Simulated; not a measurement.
A set of 12 reactions (group exchange), with CCSD(T)/CBS values in kJ/mol:

```tsv
reaction	ΔE
`[CH3][Sb]([NH2])[SH]` + SiH₄ → `[CH3][Sb]([NH2])[SiH3]` + H₂S	38.4
`C[CH](C)[SnH3]` + `CSC` → `CS[CH2][SnH3]` + `CCC`	-9.3
`B[SiH2][SbH][CH3]` + `CF` → `[CH3][SbH][CH3]` + `B[SiH2]F`	-120.9
`C[Se][BH][AlH2]` + `ClBCl` → `C[Se]B(Cl)Cl` + `[BH2][AlH2]`	44.1
`C#CCOCF` + `O[SiH2][SiH3]` → `O[SiH2][SiH2]CF` + `C#CCO`	-9.0
`C/C=C/S` + `FC1=CCC1` → `CC1=C(F)CC1` + `C=CS`	-8.8
`ClB[TeH]` + `C[CH2][InH2]` → `[InH2][BH][TeH]` + `CCCl`	96.1
`NC(O)S[SiH3]` + SiH₄ → `NC([SiH3])S[SiH3]` + H₂O	-46.0
`Cl[SiH2][SnH3]` + `CC` → `CC[SiH2][SnH3]` + HCl	96.4
`C=C([SiH3])[SiH2]O` + `OC(O)(S)S` → `OC([SiH3])(S)S` + `C=C(O)[SiH2]O`	36.5
`CB(O)OCF` + SiH₄ → `OB([SiH3])OCF` + CH₄	31.7
`[GeH3][SiH2][GeH3]` + `C[SiH](F)F` → `C[Si](F)(F)[GeH3]` + `[SiH3][GeH3]`	19.1
```

Gas-phase electronic energies from the program, PBE0-D4/def2-TZVP geometries. CBS: MP2 limit from def2 TZ/QZ plus the TZ coupled-cluster correction, frozen cores. This one scheme is used for every species. Functionals use def2-TZVPP. B3LYP here is the variant with VWN-RPA as its local correlation; programs differ in this. Elements past krypton have def2 core potentials. For Ge, In, Sb, Se, Sn, Te outer-core shells are correlated without core-valence functions, which leaves a few kJ/mol of doubt a bond. Scalar relativity is left out up to krypton. Each species was taken in one conformer, which may not be the lowest. Close contacts that the SMILES don't draw, and that count in the energies: H···B 1.38 Å in `B[SiH2][SbH][CH3]`.

Task: Give the mean, mean absolute and largest difference (level minus CCSD(T)/CBS, kJ/mol) for: PBE-D4, r2SCAN-D4, PBE0-D4, ωB97X-V, r2SCAN, PBE0, B3LYP, HF/def2-TZVPP, MP2/def2-TZVPP, CCSD(T)/def2-TZVPP, MP2/def2-QZVPP, SCS-MP2/def2-QZVPP, MP2/CBS(def2), CCSD/CBS(def2). (Best estimate.)

Result: Computed: 
```json
{"level": "PBE-D4", "mean": "2.4", "mean absolute": "7.9", "largest": "50.9"}
{"level": "r2SCAN-D4", "mean": "3.4", "mean absolute": "4.6", "largest": "23.6"}
{"level": "PBE0-D4", "mean": "2.2", "mean absolute": "4.9", "largest": "34.4"}
{"level": "ωB97X-V", "mean": "1.2", "mean absolute": "3.1", "largest": "15.0"}
{"level": "r2SCAN", "mean": "3.6", "mean absolute": "4.8", "largest": "22.2"}
{"level": "PBE0", "mean": "2.9", "mean absolute": "5.4", "largest": "28.9"}
{"level": "B3LYP", "mean": "1.5", "mean absolute": "4.9", "largest": "17.5"}
{"level": "HF/def2-TZVPP", "mean": "-0.3", "mean absolute": "15.8", "largest": "-80.9"}
{"level": "MP2/def2-TZVPP", "mean": "1.9", "mean absolute": "2.4", "largest": "10.2"}
{"level": "CCSD(T)/def2-TZVPP", "mean": "0.9", "mean absolute": "2.7", "largest": "8.2"}
{"level": "MP2/def2-QZVPP", "mean": "1.3", "mean absolute": "2.9", "largest": "9.2"}
{"level": "SCS-MP2/def2-QZVPP", "mean": "0.3", "mean absolute": "3.9", "largest": "-16.7"}
{"level": "MP2/CBS(def2)", "mean": "0.9", "mean absolute": "3.8", "largest": "8.7"}
{"level": "CCSD/CBS(def2)", "mean": "-0.8", "mean absolute": "2.3", "largest": "-14.5"}
```

The largest T1 diagnostic in the set is 0.016, for `[InH2][BH][TeH]` (customary mark 0.02).

CCSD(T)/CBS is a level of theory with its own doubt, and the functionals carry their triple-zeta basis error, so these figures describe this set and don't rank the functionals.

Wall-clock times of runs on species here (2 to 14 atoms): PBE-D4/def2-TZVPP single point (46 runs), 0.2 to 6.5 s each on 2 to 4 threads, plus one NVIDIA H100 GPU for 2 of the runs; r2SCAN-D4/def2-TZVPP single point (46 runs), 0.45 to 11 s each on 2 to 4 threads, plus one NVIDIA H100 GPU for 2 of the runs; wB97X-V/def2-TZVPP single point (46 runs), 0.45 to 17 s each on 2 to 4 threads, plus one NVIDIA H100 GPU for 2 of the runs; MP2/def2-QZVPP single point (35 runs), 3.3 to 51 s each on 2 to 4 threads, plus one NVIDIA H100 GPU for 3 of the runs; PBE0-D4/def2-TZVP relaxation (46 runs), 0.6 s to 1.9 min each on 2 to 4 threads, plus one NVIDIA H100 GPU for 3 of the runs; PBE0-D4/def2-TZVP vibrational analysis (34 runs), 0.8 s to 5 min each on 2 to 4 threads. They ran on various AMD EPYC, Arm Neoverse and Intel Xeon processors (where recorded). Some hosts and some GPUs were shared, so the times are rough. The program was a development build.
